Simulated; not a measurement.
Total energies of C3H8Sn, SMILES `C=[CH][SnH2][CH3]`.

Cartesian coordinates in Å:
```
C -0.4844 -0.9818 -1.7200
C 0.6252 -1.0841 -0.9979
Sn 0.9349 0.0369 0.7852
C -0.7880 1.2629 1.1081
H -1.2995 -0.3184 -1.4423
H -0.6360 -1.5582 -2.6300
H 1.4024 -1.7678 -1.3333
H 1.1710 -1.0275 2.1068
H 2.3396 1.0047 0.6258
H -1.6763 0.6397 1.2147
H -0.9276 1.9415 0.2662
H -0.6614 1.8519 2.0166
```

Total charge 0; spin multiplicity 1. Correlated methods include outer-core shells of Sn, which these sets cover unevenly. Sn: def2 effective core potential. All single points use the PBE0-D4/def2-TZVP geometry. It is one conformer, not always the lowest. Basis def2-TZVPP, the Gaussian-basis code of the program.

RPA on PBE orbitals: Hartree–Fock energy of these orbitals -331.55991 Eh, correlation -1.36011 Eh (frozen core).

```csv
functional,energy without D4 (Eh),D4 term (kJ/mol)
PBE,-333.24757,-23.0
revPBE,-333.43617,-65.6
PBE0,-333.28007,-19.6
B3LYP,-333.51212,-37.1
r2SCANh,-333.41397,-6.1
r2SCAN0,-333.39130,-6.8
HSE06 (plane-wave form),-333.27044,-18.4
BHLYP,-333.27778,-29.9
LC-ωPBE,-333.38654,–
ωB97X-V,-333.37609,–
```

Problem. Give the same for LDA (SPW92), BLYP, r2SCAN, B97M-V, CAM-B3LYP, ωB97M-V, B2PLYP, PBE-QIDH. (Best estimate.)

Solution. The calculation gave: 
```
 functional  energy without D4 (Eh)  D4 term (kJ/mol)
LDA (SPW92)              -331.93673                 –
       BLYP              -333.30092             -49.6
     r2SCAN              -333.42979              -5.7
     B97M-V              -333.43553                 –
  CAM-B3LYP              -333.33856             -20.0
    ωB97M-V              -333.30366                 –
     B2PLYP              -333.10140                 –
   PBE-QIDH              -333.06876                 –
```

B3LYP takes the VWN-RPA correlation (the form of Gaussian; ORCA's B3LYP/G). HSE06 is the plane-wave form, built on full-range PBE exchange. The double hybrids freeze the cores in their second-order part.

LC-ωPBE has ω = 0.4 bohr⁻¹.

Wall-clock times of runs on this molecule (12 atoms): LC-wPBE/def2-TZVPP single point, 2 s; PBE0-D4/def2-TZVPP single point, 2 s; B97M-V/def2-TZVPP single point, 4.5 s; wB97M-V/def2-TZVPP single point, 7 s; PBE0-D4/def2-TZVP relaxation, 16 s; PBE0-D4/def2-TZVP vibrational analysis, 1.9 min. They ran on 4 threads of Intel Xeon Platinum 8581C. The hosts were shared, so the times are rough. The program was a development build.
